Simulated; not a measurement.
Problem. Charge is removed step by step from the 4p3/2 level of Se, starting from [Ar] 3d10 4s2 4p(1/2: 2, 3/2: 2). Level of theory: Dirac Kohn-Sham, LDA (Slater exchange, Perdew-Wang correlation), spin-unpolarised, spherical densities, point nucleus (a radial shooting solver on a logarithmic mesh with Libxc functionals). At the starting occupation the eigenvalue is -6.486 eV. Estimate the energy to remove one whole electron from this level, the eigenvalue at the end, and how far E(n) bends from a straight line.

Solution. Delta-SCF 10.810 eV; final eigenvalue -15.364 eV; the deviation from the straight line is -1.111 eV at 0.5 electron removed, the largest on the grid computed. Slater's transition state (half an electron removed) gives 10.754 eV. Integrating minus the eigenvalue over the occupation (Janak's theorem) gives 10.810 eV. The mean slope of the eigenvalue, de/dn, is 8.88 eV per electron. Ionisation energy of Se in the NIST Atomic Spectra Database: 9.752 eV (measured).

Beside tabulated values, note that spin-unpolarised runs miss the spin-polarisation part of the exchange energy of open shells.

Cost: 11 timed runs behind this took 0.09 to 0.1 s of wall time each (median 0.1 s), on one thread of Arm Neoverse V2. The hosts were shared with other jobs.
